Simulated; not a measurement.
All-electron atom: Es3+ in [Rn] 5f10. All-electron calculation, scalar-relativistic Kohn-Sham, BLYP, spin-polarised, spherical densities, point nucleus; open shells are filled with parallel spins first (spin-orbit coupling, left out, can overturn this in heavy ions). Program: a radial shooting solver on a logarithmic mesh with Libxc functionals. Some entries of the table are withheld. Estimate them.

orbital  occ.  eigenvalue (eV)  r(max) (bohr)  <1/r> (bohr^-1)
1s down     1        -139417.2       0.007034            142.0
1s up       1        -139417.2       0.007034            142.0
2s up       1        -26852.02        0.04287            33.45
2s down     1        -26852.00        0.04287            33.45
2p up       3        -21633.64        0.03756            26.56
2p down     3        -21633.62        0.03756            26.56
3s up       1        -6956.567         0.1221            12.21
3s down     1        -6956.002         0.1221            12.22
3p up       3        -5534.322         0.1269            10.31
3p down     3        -5533.720         0.1269            10.31
3d up       5        -4449.232         0.1042            9.474
3d down     5        -4448.756         0.1042            9.474
4s up       1        -1867.328         0.2709            5.348
4s down     1        -1866.964         0.2709            5.348
4p up       3        -1404.871         0.2936            4.593
4p down     3        -1404.571         0.2936            4.592
4d up       5        -991.6931         0.2960            4.144
4d down     5        -991.3565         0.2961            4.144
4f up       7        -571.2138         0.2535            3.805
4f down     7        -570.6747         0.2536            3.805
5s up       1        -450.9064         0.5525            2.467
5s down     1        -449.2027         0.5520            2.472
5p up       3        -303.3709         0.6189            2.095
5p down     3        -301.1984         0.6182            2.099
5d up       5        -162.6806         0.6907            1.759
5d down     5        -160.1840         0.6895            1.763
6s up       1         -87.9139          1.154            1.057
6s down     1         -85.8231          1.157            1.050
6p up       3         -52.7371          1.396           0.8238
6p down     3         -51.2770          1.405           0.8135
5f up       7         -34.6952            (1)            1.219
5f down     3         -32.3310            (2)            1.207
7s up       0         -24.7188          2.724           0.4258
7s down     0         -24.3912          2.754           0.4214
6d up       0         -23.8061          1.959           0.5383
6d down     0         -23.1913          1.995           0.5262
7p up       0         -17.4817          3.445           0.3403
7p down     0         -17.2754          3.481           0.3375

Answer. 
(1) 5f up r(max) (bohr): 0.8415
(2) 5f down r(max) (bohr): 0.8414

The calculation behind this took 0.42 s of wall time on one thread (processor not recorded).
